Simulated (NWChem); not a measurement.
System: AlNH$_{3}$Cl$_{3}$; SMILES of its parts N.[Cl][Al]([Cl])[Cl]

Input file for NWChem:

```
start job
memory heap 200 mb stack 900 mb global 1100 mb
geometry units angstroms noautosym nocenter noautoz
  Al    -0.000021     0.000029     0.012160
  Cl     0.408759    -2.043466     0.409504
  Cl    -1.974099     0.667782     0.409575
  Cl     1.565327     1.375792     0.409423
  N     -0.000006    -0.000029    -2.001911
  H      0.718953     0.631906    -2.361367
  H     -0.906728     0.306581    -2.361493
  H      0.187853    -0.938639    -2.361320
end
basis spherical
  * library 3-21g
end
dft
  xc xpbe96 cpbe96
  iterations 150
end
tddft
  cis
  nroots 6
  notriplet
end
task tddft energy
```

Excerpt of the output:

```
             Northwest Computational Chemistry Package (NWChem) 7.3.0
             --------------------------------------------------------

                             Geometry "geometry" -> ""
                             -------------------------

 Output coordinates in angstroms (scale by  1.889725989 to convert to a.u.)

  No.       Tag          Charge          X              Y              Z
 ---- ---------------- ---------- -------------- -------------- --------------
    1 Al                  13.0000    -0.00002100     0.00002900     0.01216000
    2 Cl                  17.0000     0.40875900    -2.04346600     0.40950400
    3 Cl                  17.0000    -1.97409900     0.66778200     0.40957500
    4 Cl                  17.0000     1.56532700     1.37579200     0.40942300
    5 N                    7.0000    -0.00000600    -0.00002900    -2.00191100
    6 H                    1.0000     0.71895300     0.63190600    -2.36136700
    7 H                    1.0000    -0.90672800     0.30658100    -2.36149300
    8 H                    1.0000     0.18785300    -0.93863900    -2.36132000

 Effective nuclear repulsion energy (a.u.)     418.5448720772

  pbe96 is a nonlocal functional; adding pw91lda local functional.

                                 NWChem DFT Module
                                 -----------------

 Summary of "ao basis" -> "ao basis" (spherical)
 ------------------------------------------------------------------------------
       Tag                 Description            Shells   Functions and Types
 ---------------- ------------------------------  ------  ---------------------
 Al                          3-21g                   7       13   4s3p
 Cl                          3-21g                   7       13   4s3p
 N                           3-21g                   5        9   3s2p
 H                           3-21g                   2        2   2s

            General Information
            -------------------
          SCF calculation type: DFT
          Wavefunction type:  closed shell.
          No. of atoms     :     8
          No. of electrons :    74
           Alpha electrons :    37
            Beta electrons :    37
          Charge           :     0
          Spin multiplicity:     1
          Use of symmetry is: off; symmetry adaption is: off
          Maximum number of iterations: 150
          AO basis - number of functions:    67
                     number of shells:    39
          Convergence on energy requested:  1.00D-06
          Convergence on density requested:  1.00D-05
          Convergence on gradient requested:  5.00D-04

[...]

                                NWChem TDDFT Module
                                -------------------

            General Information
            -------------------
           No. of orbitals :     134
            Alpha orbitals :      67
             Beta orbitals :      67
        Alpha frozen cores :       0
         Beta frozen cores :       0
     Alpha frozen virtuals :       0
      Beta frozen virtuals :       0
         Spin multiplicity :       1
    Number of AO functions :      67
        Use of symmetry is : off
      Symmetry adaption is : off
         Schwarz screening :  0.10D-07

              XC Information
              --------------
   PerdewBurkeErnzerhof Exchange Functional   1.00
     Perdew 1991 LDA Correlation Functional   1.00 local
    PerdewBurkeErnz. Correlation Functional   1.00 non-local

             TDDFT Information
             -----------------
          Calculation type : Tamm-Dancoff TDDFT
         Wavefunction type : Restricted singlets
          No. of electrons :      74
           Alpha electrons :      37
            Beta electrons :      37
              No. of roots :       6
          Max subspacesize :    5200
            Max iterations :     100
               Target root :       1
           Target symmetry : none
      Symmetry restriction : off
                 Algorithm : Optimal
        Davidson threshold :  0.10D-03

    6 smallest eigenvalue differences (eV)
--------------------------------------------------------
  No. Spin  Occ  Vir  Irrep   E(Occ)    E(Vir)   E(Diff)
--------------------------------------------------------
    1    1   37   38 a        -0.267    -0.036     6.288
    2    1   36   38 a        -0.280    -0.036     6.627
    3    1   35   38 a        -0.280    -0.036     6.627
    4    1   34   38 a        -0.287    -0.036     6.829
    5    1   33   38 a        -0.287    -0.036     6.829
    6    1   32   38 a        -0.293    -0.036     6.971
--------------------------------------------------------

  Entering Davidson iterations
  Restricted singlet excited states

  Iter   NTrls   NConv    DeltaV     DeltaE      Time
  ----  ------  ------  ---------  ---------  ---------
    1      6       0     0.49E-01   0.10+100        1.3
    2     12       0     0.16E-01   0.50E-02        1.3
    3     18       1     0.68E-02   0.56E-03        1.3
    4     23       5     0.77E-03   0.49E-04        1.2
    5     24       5     0.18E-03   0.18E-05        0.6
    6     25       6     0.72E-04   0.54E-07        0.6
  ----  ------  ------  ---------  ---------  ---------
  Convergence criterion met

  Ground state a       -1670.764917844069 a.u.

  ----------------------------------------------------------------------------
  Root   1 singlet a              0.233732729 a.u.                6.3602 eV
  ----------------------------------------------------------------------------
     Transition Moments    X  0.00002   Y  0.00001   Z  0.00000
     Dipole Oscillator Strength                    0.0000000001
     Electric Quadrupole                           0.0000000000
     Magnetic Dipole                               0.0000002441
     Total Oscillator Strength                     0.0000002441

[...]
```

Level: PBE/3-21G, TDA. STO-3G and 3-21G are far too small for this property and stand as cheap habits. All runs use the structure optimised with PBE0/def2-SVP.
